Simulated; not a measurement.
Reactions of `BC=NBF`.

Gas-phase electronic energies from the program, PBE0-D4/def2-TZVP geometries. CCSD(T)/CBS adds triple-zeta CCSD(T) − MP2 to the extrapolated MP2 energy (def2 sets, frozen cores). This one scheme is used for every species. Double bonds are as drawn, so ΔE can hold a change between cis and trans. One conformer a species, not always the lowest. Close contacts that the SMILES don't draw, and that count in the energies: N···B 1.97 Å in `B/C=N\BF`.

Problem. Order these by ΔE at CCSD(T)/CBS, lowest first. (Best estimate.)
A. `B/C=N\BF` + `BN` → `BNB` + `C=NBF`
B. `B/C=N\BF` + `CB[SiH2]S` → `BS[SiH2]BC` + `C=NBF`
C. `B/C=N\BF` + `C=CNCF` → `BC(=C)NCF` + `C=NBF`
D. `B/C=N\BF` + NH₃ → `N/C=N/BF` + BH₃
E. `B/C=N\BF` + `OCO[SiH3]` → `BOCO[SiH3]` + `C=NBF`
F. `B/C=N\BF` + `CBC` → `BB(C)C` + `C=NBF`

Solution. E (-35.2 kcal/mol), A (-24.4 kcal/mol), B (-22.3 kcal/mol), C (-6.7 kcal/mol), D (-0.4 kcal/mol), F (+3.4 kcal/mol).

Largest T1 diagnostic: 0.016, for `B/C=N\BF`.

Wall times of runs on species here: PBE0-D4/def2-TZVP vibrational analysis (13 runs), 3.5 s to 3.8 min each. They ran on 2 to 4 threads of various AMD EPYC and Arm Neoverse processors (where recorded). Some shared hosts; development build.
